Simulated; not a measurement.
**Which method gave which barrier?**

Saddle point of C₂H₇AlOS, singlet (C₂H₇AlOS ([CH3][O][Al]([CH3])[SH]) → CH₃AlS ([CH3][Al][S]) + CH₄O ([CH3][OH]) (still joined by a long Al–O bond); bonds formed: O2–H5; bonds broken: S4–H5; bonds weakened to dative contacts: Al1–O2), PBE0-D4/def2-TZVP structure:

Al1  (-1.120, -0.032, 0.324)
O2  (0.066, 0.752, -0.848)
C3  (1.452, 1.046, -0.808)
S4  (-2.223, 1.740, 0.321)
H5  (-0.721, 1.603, -0.616)
C6  (-0.780, -1.841, 0.920)
H7  (1.682, 1.719, 0.024)
H8  (2.015, 0.119, -0.686)
H9  (1.747, 1.519, -1.746)
H10  (-1.575, -2.200, 1.577)
H11  (-0.707, -2.524, 0.069)
H12  (0.164, -1.901, 1.470)
(Å)

Basis: def2-TZVPP, with def2-QZVPP for the basis limit; cores frozen in the correlated methods. Extrapolation: Hartree–Fock as exp(−7.88 √X), correlation as X^−2.97. Four methods, as single points on the PBE0-D4 structures, gave these electronic barriers from the start structure: 27.55, 30.46, 34.87, 45.50 kcal/mol.

Problem. The methods were, in alphabetical order, CCSD(T), HF, PBE-D4, r2SCAN-D4. Which gave which? (A judgement: the text doesn't fix the answer.)

Solution. The calculation gives: PBE-D4 27.55; r2SCAN-D4 30.46; CCSD(T) 34.87; HF 45.50 kcal/mol. For comparison, CCSD(T) at an estimated basis limit (MP2 extrapolated from triple and quadruple zeta, plus CCSD(T) − MP2 in triple zeta) gives 34.04 kcal/mol.

The T1 diagnostic stays at or below 0.014.

Labels in which every atom is bracketed show which atoms are joined, not bond orders.

For scale, one of the runs: CCSD(T)/def2-TZVPP, 275 basis functions, launched by `dft run in.yaml --threads 8 --pin off --events-out ev --progress --plain --max-ram 19148MiB`. Time: 60 s of wall clock on 8 CPU threads of a Oxide Virtual Turin-like; the host was shared. Peak host memory: 7.2 GiB.
